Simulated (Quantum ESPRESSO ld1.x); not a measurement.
Input (ld1.x (Quantum ESPRESSO 7.5)):

```
 &input
    zed=101.0,
    iswitch=1,
    rel=2,
    dft='RXC-VWN',
    config='[Kr] 5s0 4d0',
    rel_dist='energy',
    lsmall=.true.,
    prefix='ld1',
    max_out_wfc=37,
    file_charge='ld1.rho',
 /
```

Command: `OMP_NUM_THREADS=1 ld1.x < ld1.in > ld1.out`

It prints (banner and zero overlaps left out):

```
     Program LD1 v.7.5 starts

     --------------------------- All-electron run ----------------------------

     dirac relativistic calculation

     atomic number is101.00
     dft =RXC-VWN   lsd =0 sic =0 latt =0  beta=0.20 tr2=1.0E-14
     Exchange-correlation= RXC-VWN
                           (   3   2   0   0   0   0   0)
     mesh =2153 r(mesh) =  99.57185 a.u. xmin = -8.00 dx = 0.00800
     1 Ry =  13.60569312 eV, c = 137.03599908

     n l j   nl                  e(Ry)          e(Ha)          e(eV)
     Spin orbit split results
     1 0 0.5 1S 1( 2.00)    -10956.3889     -5478.1944   -149069.2650
     2 0 0.5 2S 1( 2.00)     -2363.2029     -1181.6015    -32153.0137
     2 1 0.5 2P 1( 2.00)     -2294.4629     -1147.2315    -31217.7585
     2 1 1.5 2P 1( 4.00)     -1848.1171      -924.0585    -25144.9136
     3 0 0.5 3S 1( 2.00)      -821.4709      -410.7354    -11176.6804
     3 1 0.5 3P 1( 2.00)      -791.7838      -395.8919    -10772.7671
     3 1 1.5 3P 1( 4.00)      -682.5061      -341.2530     -9285.9681
     4 0 0.5 4S 1( 2.00)      -394.5901      -197.2951     -5368.6722
     4 1 0.5 4P 1( 2.00)      -381.3603      -190.6801     -5188.6708
     4 1 1.5 4P 1( 4.00)      -343.6392      -171.8196     -4675.4497
     3 2 1.5 3D 1( 4.00)      -639.9624      -319.9812     -8707.1318
     3 2 2.5 3D 1( 6.00)      -618.7071      -309.3535     -8417.9384
     5 0 0.5 5S 1( 0.00)      -230.6252      -115.3126     -3137.8159
     4 2 1.5 4D 1( 0.00)      -324.8834      -162.4417     -4420.2633
     4 2 2.5 4D 1( 0.00)      -317.4203      -158.7101     -4318.7229
     Averaged results
     1 0     1S 1( 2.00)    -10956.3889     -5478.1944   -149069.2650
     2 0     2S 1( 2.00)     -2363.2029     -1181.6015    -32153.0137
     2 1     2P 1( 6.00)     -1996.8990      -998.4495    -27169.1952
     3 0     3S 1( 2.00)      -821.4709      -410.7354    -11176.6804
     3 1     3P 1( 6.00)      -718.9320      -359.4660     -9781.5677
     4 0     4S 1( 2.00)      -394.5901      -197.2951     -5368.6722
     4 1     4P 1( 6.00)      -356.2129      -178.1065     -4846.5234
     3 2     3D 1(10.00)      -627.2092      -313.6046     -8533.6157
     5 0     5S 1( 0.00)      -230.6252      -115.3126     -3137.8159
     4 2     4D 1( 0.00)      -320.4055      -160.2028     -4359.3390

     final scf error:  2.6E-15 reached in  24 iterations

     Etot =  -64209.884820 Ry,  -32104.942410 Ha, -873619.988318 eV

     Ekin =   85557.381764 Ry,   42778.690882 Ha, 1164067.480682 eV
     Encl = -159739.583647 Ry,  -79869.791823 Ha,-2173367.754692 eV
     Eh   =   10556.804786 Ry,    5278.402393 Ha,  143632.646275 eV
     Exc  =    -584.487722 Ry,    -292.243861 Ha,   -7952.360583 eV

     normalization and overlap integrals

     s(1S/1S) =  1.000000  <r> =   0.0118  <r2> =    0.0002  r(max) =   0.0068
     s(2S/2S) =  1.000000  <r> =   0.0487  <r2> =    0.0029  r(max) =   0.0418
     s(2P/2P) =  1.000000  <r> =   0.0390  <r2> =    0.0020  r(max) =   0.0299
     s(2P/2P) =  1.000000  <r> =   0.0504  <r2> =    0.0031  r(max) =   0.0392
     s(3S/3S) =  1.000000  <r> =   0.1260  <r2> =    0.0183  r(max) =   0.1182
     s(3P/3P) =  1.000000  <r> =   0.1176  <r2> =    0.0163  r(max) =   0.1091
     s(3P/3P) =  1.000000  <r> =   0.1369  <r2> =    0.0218  r(max) =   0.1281
     s(4S/4S) =  1.000000  <r> =   0.2519  <r2> =    0.0717  r(max) =   0.2508
     s(4P/4P) =  1.000000  <r> =   0.2465  <r2> =    0.0693  r(max) =   0.2448
     s(4P/4P) =  1.000000  <r> =   0.2743  <r2> =    0.0854  r(max) =   0.2739
     s(3D/3D) =  1.000000  <r> =   0.1170  <r2> =    0.0160  r(max) =   0.0976
     s(3D/3D) =  1.000000  <r> =   0.1225  <r2> =    0.0174  r(max) =   0.1024
     s(5S/5S) =  1.000000  <r> =   0.4255  <r2> =    0.2031  r(max) =   0.4426
     s(4D/4D) =  1.000000  <r> =   0.2600  <r2> =    0.0776  r(max) =   0.2569
     s(4D/4D) =  1.000000  <r> =   0.2673  <r2> =    0.0818  r(max) =   0.2631

     ------------------------ End of All-electron run ------------------------
```

Run on one thread of a shared host, so times are rough (Intel(R) Xeon(R) Processor @ 2.60GHz): 0.71 s of CPU time, 0.75 s wall, 24 iterations on 2153 mesh points.
